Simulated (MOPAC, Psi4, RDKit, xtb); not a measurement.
Conformational energy of SMILES C([Si](C)(C)C)SC, singlet. Scanned: dihedral C1–S2–C3–Si4; all other coordinates were relaxed at GFN2-xTB. Points at φ and −φ are mirror images. Heavy atoms are numbered in the order of the SMILES CSC[Si](C)(C)C, hydrogens after them in the order of the atoms that carry them; the mirror image has the same energies with the sign of each dihedral reversed.

Computed with: UFF // GFN2-xTB (RDKit); PM3, restricted, heats of formation // GFN2-xTB (MOPAC); GFN1-xTB // GFN2-xTB (xtb); PBE-D3(BJ)/def2-SVP // GFN2-xTB (Psi4).

Energies relative to the lowest point of each profile, in kJ/mol; the last columns give the difference from PBE-D3(BJ):

```tsv
φ / °	UFF	PM3	GFN1-xTB	PBE-D3(BJ)/def2-SVP	UFF − PBE-D3(BJ)/def2-SVP	PM3 − PBE-D3(BJ)/def2-SVP	GFN1-xTB − PBE-D3(BJ)/def2-SVP
-160	2.6	0.9	0.3	1.2	1.4	-0.3	-0.8
-140	7.7	2.8	1.1	4.0	3.6	-1.3	-2.9
-120	9.5	4.0	1.3	5.3	4.3	-1.3	-4.0
-100	7.3	2.4	0.8	2.6	4.7	-0.1	-1.8
-80	13.4	2.3	3.5	4.8	8.6	-2.5	-1.3
-60	17.0	2.4	5.0	5.9	11.1	-3.5	-0.9
-40	33.0	3.6	7.8	9.8	23.2	-6.3	-2.0
-20	50.5	6.3	10.5	15.8	34.8	-9.5	-5.3
0	59.4	7.7	13.8	20.1	39.3	-12.4	-6.2
20	50.5	6.3	10.5	15.8	34.8	-9.5	-5.3
40	33.0	3.6	7.8	9.8	23.2	-6.3	-2.0
60	17.0	2.4	5.0	5.9	11.1	-3.5	-0.9
80	13.4	2.3	3.5	4.8	8.6	-2.5	-1.3
100	7.3	2.4	0.8	2.6	4.7	-0.1	-1.8
120	9.5	4.0	1.3	5.3	4.3	-1.3	-4.0
140	7.7	2.8	1.1	4.0	3.6	-1.3	-2.9
160	2.6	0.9	0.3	1.2	1.4	-0.3	-0.8
180	0.0	0.0	0.0	0.0	0.0	0.0	0.0
```

UFF is furthest from PBE-D3(BJ)/def2-SVP at 0 (39.3 kJ/mol, above); its mean absolute difference over the points is 12.4 kJ/mol.

PM3 is furthest from PBE-D3(BJ)/def2-SVP at 0 (-12.4 kJ/mol, below); its mean absolute difference over the points is 3.4 kJ/mol.

GFN1-xTB is furthest from PBE-D3(BJ)/def2-SVP at 0 (-6.2 kJ/mol, below); its mean absolute difference over the points is 2.4 kJ/mol.
